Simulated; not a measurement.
Which is lower?

The two ends of one reaction step of CH$_{9}$NOSi, closed shell (PBE0-D4/def2-TZVP).

A:

```xyz
13
angstrom
Si -0.2360 -0.2777 -0.1869
H 0.9119 0.3737 -0.8767
O -1.5670 0.6692 -0.5097
C -1.5973 2.0171 -0.1298
H -0.0652 -0.2613 1.2925
H -0.6509 -1.5780 -0.7542
H 2.5407 -1.3705 0.7430
N 1.7984 -1.8659 0.2643
H -2.5521 2.4496 -0.4382
H -0.7918 2.5937 -0.6054
H -1.5038 2.1370 0.9584
H 2.1804 -2.2325 -0.5991
H 1.5325 -2.6542 0.8419
```

B:

```xyz
13
angstrom
Si -0.8060 -1.2513 0.0561
H 2.9739 1.4092 -0.4490
O -1.2750 0.1191 -0.7207
C -1.1058 1.4045 -0.1753
H -1.4274 -1.2785 1.4085
H -1.2854 -2.3260 -0.8398
H 2.4200 0.9212 -0.3326
N 0.8677 -1.4278 0.3339
H -1.6244 2.1218 -0.8142
H -0.0474 1.6838 -0.1285
H -1.5283 1.4742 0.8351
H 1.5356 -1.6474 -0.3846
H 1.3025 -1.2026 1.2112
```

Program: an electronic-structure code. Basis: def2-TZVPP. Cores are frozen in the correlated methods. B3LYP uses VWN-RPA correlation.

Task: Which structure is lower at CCSD(T), and by how much? (To be estimated.)

Result: By the calculation: B, by 7.03 kcal/mol (electronic energy, against the other). By their contacts, A is a complex of CH₆OSi ([CH3][O][SiH3]) + NH₃ and B is a complex of CH₇NOSi ([CH3][O][SiH2][NH2]) + H₂.

All methods give the same order:

```json
{"method": "SPW92", "E(B) − E(A) (kcal/mol)": "-4.29"}
{"method": "PBE-D4", "E(B) − E(A) (kcal/mol)": "-5.95"}
{"method": "BLYP-D4", "E(B) − E(A) (kcal/mol)": "-7.89"}
{"method": "r2SCAN-D4", "E(B) − E(A) (kcal/mol)": "-7.55"}
{"method": "B97M-V", "E(B) − E(A) (kcal/mol)": "-6.54"}
{"method": "PBE0-D4", "E(B) − E(A) (kcal/mol)": "-6.07"}
{"method": "B3LYP-D4", "E(B) − E(A) (kcal/mol)": "-7.76"}
{"method": "r2SCAN0-D4", "E(B) − E(A) (kcal/mol)": "-7.32"}
{"method": "BHLYP-D4", "E(B) − E(A) (kcal/mol)": "-7.72"}
{"method": "CAM-B3LYP-D4", "E(B) − E(A) (kcal/mol)": "-7.82"}
{"method": "wB97X-V", "E(B) − E(A) (kcal/mol)": "-7.03"}
{"method": "wB97M-V", "E(B) − E(A) (kcal/mol)": "-7.00"}
{"method": "B2PLYP", "E(B) − E(A) (kcal/mol)": "-7.74"}
{"method": "PBE-QIDH", "E(B) − E(A) (kcal/mol)": "-6.77"}
{"method": "RPA on PBE", "E(B) − E(A) (kcal/mol)": "-6.43"}
{"method": "HF", "E(B) − E(A) (kcal/mol)": "-8.32"}
{"method": "MP2", "E(B) − E(A) (kcal/mol)": "-8.38"}
{"method": "CCSD", "E(B) − E(A) (kcal/mol)": "-6.95"}
{"method": "CCSD(T)", "E(B) − E(A) (kcal/mol)": "-7.03"}
```

The T1 diagnostic stays at or below 0.011.

Labels in which every atom is bracketed show which atoms are joined, not bond orders.

For scale, one of the runs: CCSD(T)/def2-TZVPP, 261 basis functions, launched by `dft run in.yaml --threads 4 --pin off --events-out ev --progress --plain --max-ram 9574MiB`. Hardware: 4 CPU threads of an Arm Neoverse V2, shared host. Wall time 2.6 min; peak host memory 6.2 GiB.
